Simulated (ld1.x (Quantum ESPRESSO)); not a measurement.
# Cutoff test, oxygen (O), PAW

```
Element                 : oxygen (O)
Generator               : ld1.x (Quantum ESPRESSO) 7.5
Type                    : PAW
Functional              : LDA (PZ)
Relativity              : non-relativistic
Frozen core             : [He]
Valence charge          : 6
Reference configuration : 2s1.75 2p4.25
Partial waves           : 2s (bound): rcut 0.80, rcutus 0.90 bohr; 2s channel at 2.6 Ry: rcut 0.80, rcutus 0.90 bohr; 2p (bound): rcut 0.85, rcutus 1.15 bohr; 2p channel at 1.15 Ry: rcut 0.85, rcutus 1.15 bohr; 3d channel at 2.25 Ry: rcut 1.00, rcutus 1.20 bohr; 3d channel at 2.5 Ry: rcut 1.00, rcutus 1.20 bohr
Local potential         : all-electron potential smoothed inside 0.85 bohr (lloc = -2)
Core correction         : a·sin(br)/r model core inside 0.55 bohr
Augmentation charge     : BESSEL, radius 0.70 bohr
```

The pseudo-atom Hamiltonian at the reference potential is diagonalised in spherical Bessel functions j_l(qr) that vanish at 20 bohr, with q² up to the cutoff. All-electron valence levels (Ry): 2s -1.7509, 2p -0.6840.

Task: How do the lowest levels (Ry) of each channel move with the cutoff, and are there ghosts?

Result:

```
cutoff (Ry)     s #1     s #2     p #1    d #1    d #2    f #1    f #2  Σ f·Δε (mRy)
          8  -1.6790  -0.0053  -0.0954  0.0797  0.1896  0.1208  0.2634        2627.9
         15  -1.7462  -0.0073  -0.3386  0.0797  0.1896  0.1208  0.2634        1476.5
         21  -1.7498  -0.0074  -0.4885  0.0797  0.1896  0.1208  0.2634         833.1
         35  -1.7504  -0.0074  -0.6582  0.0797  0.1896  0.1208  0.2634         110.9
         45  -1.7507  -0.0075  -0.6793  0.0797  0.1896  0.1208  0.2634          20.7
         60  -1.7507  -0.0075  -0.6837  0.0797  0.1896  0.1208  0.2634           2.1
         80  -1.7509  -0.0075  -0.6838  0.0797  0.1896  0.1208  0.2634           1.3
        110  -1.7510  -0.0075  -0.6840  0.0797  0.1896  0.1208  0.2634           0.2
        400  -1.7510  -0.0075  -0.6841  0.0797  0.1896  0.1208  0.2634           0.0
```

Result: no extra level below or beside the all-electron valence levels (s, p, d, f tested); 10 mRy is reached at 50 Ry and 1 mRy at 90 Ry.

Test run stopped at test 6 of 9 (negative rho).

Run time: the calculation behind this took 1 s (wall time) on one thread (processor not recorded).
